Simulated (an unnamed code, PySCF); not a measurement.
Gas-phase reaction (SMILES): [O]=[Al][Cl] + F (HF) -> [O]=[Al][F] + Cl (HCl); hydrogen fluoride cleaves one Al-Cl bond, a model of a ligand-exchange step.

Structures are relaxed separately at B3LYP-D3(BJ)/def2-TZVP in the unnamed code. Cores are frozen in the correlated levels unless marked. Spin-orbit coupling is left out. No relativistic terms. CBS marks a two-point X^-3 extrapolation of the correlation energy; Hartree-Fock from the larger set. Thermal terms are rigid-rotor harmonic-oscillator values from B3LYP-D3(BJ) frequencies (PySCF) at 298.15 K and 1 atm. 1 Eh = 627.5095 kcal/mol.

```json
[
 {"species": "[O]=[Al][Cl]", "E, CCSD(T)/CBS(cc-pV(T+d)Z,cc-pV(Q+d)Z) (unnamed code) (Eh)": "-777.00755", "E, B3LYP-D3(BJ)/def2-TZVPD (unnamed code + dftd3) (Eh)": "-778.00175", "H - E (Eh)": "0.00922", "G - E (Eh)": "-0.02005"},
 {"species": "F (HF)", "E, CCSD(T)/CBS(cc-pV(T+d)Z,cc-pV(Q+d)Z) (unnamed code) (Eh)": "-100.39146", "E, B3LYP-D3(BJ)/def2-TZVPD (unnamed code + dftd3) (Eh)": "-100.49389", "H - E (Eh)": "0.01259", "G - E (Eh)": "-0.00713"},
 {"species": "[O]=[Al][F]", "E, CCSD(T)/CBS(cc-pV(T+d)Z,cc-pV(Q+d)Z) (unnamed code) (Eh)": "-417.02486", "E, B3LYP-D3(BJ)/def2-TZVPD (unnamed code + dftd3) (Eh)": "-417.66246", "H - E (Eh)": "0.00982", "G - E (Eh)": "-0.01808"},
 {"species": "Cl (HCl)", "E, CCSD(T)/CBS(cc-pV(T+d)Z,cc-pV(Q+d)Z) (unnamed code) (Eh)": "-460.37849", "E, B3LYP-D3(BJ)/def2-TZVPD (unnamed code + dftd3) (Eh)": "-460.83744", "H - E (Eh)": "0.01000", "G - E (Eh)": "-0.01120"}
]
```

Question: Work out ΔE and ΔH, ΔG, ΔS and the equilibrium constant at 298.15 K at the first level, then ΔH at the second.

Answer: 
1. ΔE = [(-417.02486) + (-460.37849)] - [(-777.00755) + (-100.39146)] = -0.00434 Eh = -2.7 kcal/mol at CCSD(T)/CBS(cc-pV(T+d)Z,cc-pV(Q+d)Z).
2. The terms H - E add up to -0.00199 Eh, so ΔH = (-0.00434 + (-0.00199))×627.5095 = -4.0 kcal/mol.
3. The terms G - E add up to -0.00210 Eh, so ΔG = -4.0 kcal/mol, and ΔS = (-0.00199 - (-0.00210))×627509.5/298.15 = 0.2 cal/(mol K).
4. log10 K = -ΔG/(RT ln 10) = 2.9, with RT ln 10 = 1.3642 kcal/mol.
5. At B3LYP-D3(BJ)/def2-TZVPD the same steps give ΔE = -2.7 and ΔH = -3.9 kcal/mol, a shift of +0.1 from the first level.
6. These values are not checked against measurement here, since the tables used lack a sound gas-phase enthalpy of formation for at least one species.
